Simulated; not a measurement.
Consider the isomerisation: `C[CH]1[SiH2][GeH2]1` → `C1[CH2][GeH2][SiH2]1`.

Program: an electronic-structure code. Geometries: PBE0-D4/def2-TZVP. ΔE: electronic, gas phase. CBS: MP2 limit from def2 TZ/QZ plus the TZ coupled-cluster correction, frozen cores. Functionals use def2-TZVPP. For Ge outer-core shells are correlated without core-valence functions, which leaves a few kJ/mol of doubt a bond. Scalar relativity is left out up to krypton.

`C[CH]1[SiH2][GeH2]1`:

Z-matrix (Å, degrees):
```
C
C 1 1.514
H 1 1.094 2 111.6
H 1 1.095 2 111.4 3 -120.5
H 1 1.093 2 111.6 3 119.9
Si 2 1.888 1 121.7 3 -161.9
Ge 2 2.012 1 120.4 3 -75.1
H 2 1.091 1 113.4 3 58.7
H 6 1.483 2 118.4 1 -132.0
H 6 1.483 2 115.7 1 6.4
H 7 1.529 2 115.8 1 129.2
H 7 1.531 2 114.3 1 -6.3
```

`C1[CH2][GeH2][SiH2]1`:

```xyz
12

C     0.552   -0.079    1.075
C    -0.370   -1.093    0.357
Ge   -1.110    0.108   -1.058
Si    0.940    1.091   -0.374
H     1.397   -0.534    1.599
H    -0.021    0.487    1.817
H    -1.092   -1.587    1.009
H     0.218   -1.869   -0.140
H    -2.385    0.833   -0.587
H    -1.369   -0.505   -2.446
H     2.097    0.616   -1.185
H     1.142    2.533   -0.068
```

```csv
level,ΔE (eV)
r2SCAN-D4,-0.64
CCSD/def2-TZVPP,-0.72
```

Task: What does CCSD(T)/CBS give? (Best estimate.)

Result: The calculation gave: -0.68 eV. The listed levels differ from it by 0.04, -0.04 eV.

Largest T1 diagnostic among the species: 0.012.

From PBE to PBE0 (25 % exact exchange), in def2-TZVPP and without D4, ΔE moves by −0.05 eV. In def2-TZVPP, CCSD(T) changes the Hartree–Fock value by +0.05 eV (the triples alone add +0.02 eV) and MP2 changes it by +0.05 eV.

CCSD(T)/CBS has its own doubt, a few kJ/mol and more with outer-core shells, so smaller differences from it don't rank the levels.

Wall times of runs on species here (12 atoms): PBE0-D4/def2-TZVPP single point (2 runs), 2.3 to 3.8 s each; r2SCAN-D4/def2-TZVPP single point (2 runs), 3.1 to 6.5 s each; PBE0-D4/def2-TZVP relaxation (2 runs), 18 to 65 s each; CCSD(T)/def2-TZVPP single point (2 runs), 52 s to 3.5 min each. They ran on 4 threads of Arm Neoverse V1 or Intel Xeon 6975P-C. The hosts were shared, so the times are rough. The program was a development build.
